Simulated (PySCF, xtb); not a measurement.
Zn(Cl)(SMe) (CH3ClSZn), SMILES C[S][Zn][Cl].

GFN2-xTB (xtb 6.7.1) at its own geometry gives an orbital gap of 2.77 eV and a dipole moment of 2.39 D.

The structure is a stationary point at PBE0-D3(BJ)/def2-SVP. The structure was generated by enumeration; whether it is a known compound was not checked. Other conformers were not sampled.

Question: What does M06-2X/def2-TZVP (PySCF) give? (An estimate is asked for; the answer gives what the named calculation found.)

Answer: gap 7.64 eV (levels -8.24 and -0.61 eV), dipole 2.03 D.
